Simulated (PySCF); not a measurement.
Intended: Br$_{2}$, charge +1, doublet, at a GFN2-xTB geometry (a state made from the parent by changing its charge; the spin is typed, not shown lowest), HF/def2-SVP (PySCF).

The PySCF input:
```python
from pyscf import gto, scf

mol = gto.Mole()
mol.atom = '''
    Br   -0.00000000   -0.00000000   -1.11909265
    Br    0.00000000    0.00000000    1.11909265
'''
mol.basis = 'def2-svp'
mol.charge = 1
mol.spin = 1
mol.verbose = 4
mol.build()

mf = scf.UHF(mol)
mf.max_cycle = 3
mf.kernel()
```

It wrote (shortened):

```
PySCF version 2.14.0

[INPUT] verbose = 4
[INPUT] num. atoms = 2
[INPUT] num. electrons = 69
[INPUT] charge = 1
[INPUT] spin (= nelec alpha-beta = 2S) = 1
[INPUT] symmetry False subgroup None
[INPUT] Mole.unit = angstrom
[INPUT] Symbol           X                Y                Z      unit          X                Y                Z       unit  Magmom
[INPUT]  1 Br     0.000000000000   0.000000000000  -1.119092650000 AA    0.000000000000   0.000000000000  -2.114778616514 Bohr   0.0
[INPUT]  2 Br     0.000000000000   0.000000000000   1.119092650000 AA    0.000000000000   0.000000000000   2.114778616514 Bohr   0.0

nuclear repulsion = 289.628425035675
number of shells = 24
number of NR pGTOs = 148
number of NR cGTOs = 64
basis = def2-svp
ecp = {}

******** <class 'pyscf.scf.uhf.UHF'> ********
method = UHF
initial guess = minao
damping factor = 0
level_shift factor = 0
DIIS = <class 'pyscf.scf.diis.CDIIS'>
diis_start_cycle = 1
diis_space = 8
diis_damp = 0
SCF conv_tol = 1e-09
SCF conv_tol_grad = None
SCF max_cycles = 3
direct_scf = True
direct_scf_tol = 1e-13
number electrons alpha = 35  beta = 34
Set gradient conv threshold to 3.16228e-05
init E= -5142.12859662192

cycle= 1 E= -5143.75824091001  delta_E= -1.63  |g|= 0.266  |ddm|= 1.38
cycle= 2 E= -5143.80035436187  delta_E= -0.0421  |g|= 0.118  |ddm|= 0.488
cycle= 3 E= -5143.80496649764  delta_E= -0.00461  |g|= 0.0201  |ddm|= 0.092
SCF not converged.
SCF energy = -5143.80496649764 after 3 cycles  <S^2> = 0.75793564  2S+1 = 2.00792
```

Q: Why isn't this the intended calculation, and what should change?

A: max_cycle is too small for the SCF. The run doesn't converge: `SCF not converged.`. Mend: leave the default of 50.
```diff
 mf = scf.UHF(mol)
-mf.max_cycle = 3
 mf.kernel()
```
The mended run converges to -5143.80535 Eh.
